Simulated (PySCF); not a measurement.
## [CmF2]+: from structure and modes to constants

Computed with PySCF, UPBE, basis Cm Stuttgart RSC 1997 with ECP60, F def2-SVP (scalar-relativistic core potentials, no spin–orbit coupling, density fitting).

The octet minimum has C2v symmetry. Masses (u): Cm 247.07035, F 18.99840.

```xyz
3
charge 1 multiplicity 8, angstrom
Cm    0.0000    0.0000   -0.1494
F     1.5278    0.0000    1.1184
F    -1.5278    0.0000    1.1184
```

Harmonic wavenumbers (cm⁻¹): 143.9 (a1, ×1), 617.1 (b2, ×1), 640.4 (a1, ×1).

(1) Find the principal moments of inertia and the rotational constants. What kind of rotor is it?

(2) What is the harmonic zero-point energy?

(3) Find the vibrational entropy and heat capacity at 298.15 K.

(4) Give the standard entropy (298.15 K, 1 bar) by its translational, rotational, vibrational and spin parts, and Cp.

Results:

(1) About the centre of mass I = 52.929, 88.695, 141.62 u Å². With B = 16.8576/I this gives 0.3185, 0.1901, 0.119 cm⁻¹. The molecule is an asymmetric top with κ = -0.29.

(2) Half the sum of all 3 wavenumbers, 1401/2 = 701 cm⁻¹, which is 8.4 kJ/mol (1 cm⁻¹ = 0.0119627 kJ/mol).

(3) With u = 1.43878 ω/T, each mode gives S = R[u/(eᵘ−1) − ln(1−e⁻ᵘ)] and C = R u² eᵘ/(eᵘ−1)².
```json
{"ω (cm⁻¹)": "143.9", "u": "0.694", "S (J/(mol K))": "11.51", "C (J/(mol K))": "7.99"}
{"ω (cm⁻¹)": "617.1", "u": "2.978", "S (J/(mol K))": "1.76", "C (J/(mol K))": "4.17"}
{"ω (cm⁻¹)": "640.4", "u": "3.090", "S (J/(mol K))": "1.61", "C (J/(mol K))": "3.96"}
```
The sums over all modes are S = 14.9 and C = 16.1 J/(mol K); the softest mode gives 77 % of the entropy.

(4) Sackur–Tetrode with M = 285.07 u gives 179.4; rotation with symmetry number 2 gives 98.5; vibration 14.9; spin R ln 8 = 17.3. The total is 310.0 J/(mol K), and Cp = 4 R + 16.1 = 49.4 J/(mol K).

Other isomers or separated fragments may lie lower. Open d and f shells are described by one determinant, and the ground state may have another occupation or spin. The pruned grid is coarse for the open f shell: energies are uncertain by about 2 kJ/mol and soft modes are noisy. No spin–orbit coupling is included, which matters more the heavier the element.

The PySCF run behind this (3 atoms in its input) took 44 s of wall time on 4 threads (processor not recorded).
